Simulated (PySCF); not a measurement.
These compounds are isomers of formula C6H10O.

A. SMILES C=C/C=C\COC
B. `InChI=1S/C6H10O/c1-5(7-2)6-3-4-6/h6H,1,3-4H2,2H3`
C. 3-cyclohexen-1-ol (SMILES O[C@H]1CC=CCC1)
D. SMILES C1C[C@H]2CC[C@@H]1O2

Spectrum 1. 1H NMR (400 MHz, computed): δ 5.96 (m, 1H), 5.91 (m, 1H), 3.72 (m, 1H), 2.63 (m, 1H), 2.39 (m, 1H), 2.23 (m, 1H), 2.07 (m, 1H), 1.76 (m, 1H), 1.14 (m, 1H), -0.05 (br s, 1H). 13C{1H} NMR (computed): δ 135.0 (CH), 133.3 (CH), 72.2 (CH), 41.5 (CH2), 37.4 (CH2), 30.7 (CH2).

Spectrum 2. 1H NMR (400 MHz, computed): δ 6.54 (m, 1H), 6.12 (m, 1H), 5.99 (m, 1H), 5.44 (m, 1H), 5.43 (m, 1H), 4.37 (d, 2H), 3.53 (s, 3H). 13C{1H} NMR (computed): δ 141.5 (CH), 140.2 (CH), 134.1 (CH), 124.7 (CH2), 75.5 (CH2), 61.1 (CH3).

Spectrum 3. 1H NMR (400 MHz, computed): δ 4.46 (m, 2H), 1.71 (m, 4H), 1.22 (m, 4H). 13C{1H} NMR (computed): δ 78.5 (CH), 33.5 (CH2).

Spectrum 4. 1H NMR (400 MHz, computed): δ 3.72 (s, 3H), 3.60 (br s, 1H), 3.32 (br s, 1H), 1.29 (m, 1H), 0.81 (m, 2H), 0.41 (m, 2H). 13C{1H} NMR (computed): δ 178.4 (C), 73.1 (CH2), 56.2 (CH3), 16.9 (CH), 13.2 (CH2).

Computed data (PySCF 2.14.0 with density-fitted response routines): shielding tensors at PBE0/pcSseg-1 (GIAO), geometry: GFN2-xTB, couplings computed with B3LYP/pcJ-1 (spin–dipole term left out of most H,H and C,H couplings). Relativity neglected, isolated molecule, one averaged value for each set of equivalent atoms, a single conformation.

Shifts are taken against calculated references (same method and geometry level): 1H and 13C vs TMS. Multiplet labels drop J under 1 Hz and among equivalent protons, and merge close values. Unscaled 3J(H,H) run several per cent high. Where no couplings were computed, multiplicities follow the n + 1 count of equivalent neighbours, and m marks all less simple cases (inequivalent or close neighbours, rings, F or P nearby). Shifts are as computed. Against solution values, carbons near 30 ppm lie about +3 ppm off and those near 130 ppm about +5 ppm. Of 1211 compounds with measured shifts, 218 miss one by over three times the rms of a fit or turn the order of signals round; such compounds aren't used in these exercises. OH and NH positions are gas-phase values without hydrogen bonding to other molecules.

Q: Match each spectrum to its structure.

A: 1–C, 2–A, 3–D, 4–B.

- Spectrum 1 (C): 6 13C signals; δC 135.0 is an alkene CH; δC 133.3 is an alkene CH.
- Spectrum 2 (A): 6 13C signals; δC 141.5 is an alkene CH; δC 140.2 is an alkene CH.
- Spectrum 3 (D): 2 13C signals; δC 78.5 is an sp3 CH bonded to O; δC 33.5 is an sp3 CH2 in a ring.
- Spectrum 4 (B): 5 13C signals; δC 178.4 is an alkene carbon bearing oxygen; δC 73.1 is a β carbon of an enol-ether or enamine type C=C.

Wall times with 17 atoms in the input: PBE0/pcSseg-1 NMR shielding (4 runs), 14 to 20 s each; B3LYP/pcJ-1 indirect spin-spin coupling, 74 s. They ran on one thread (processor not recorded). Each time covers all that its run computed.
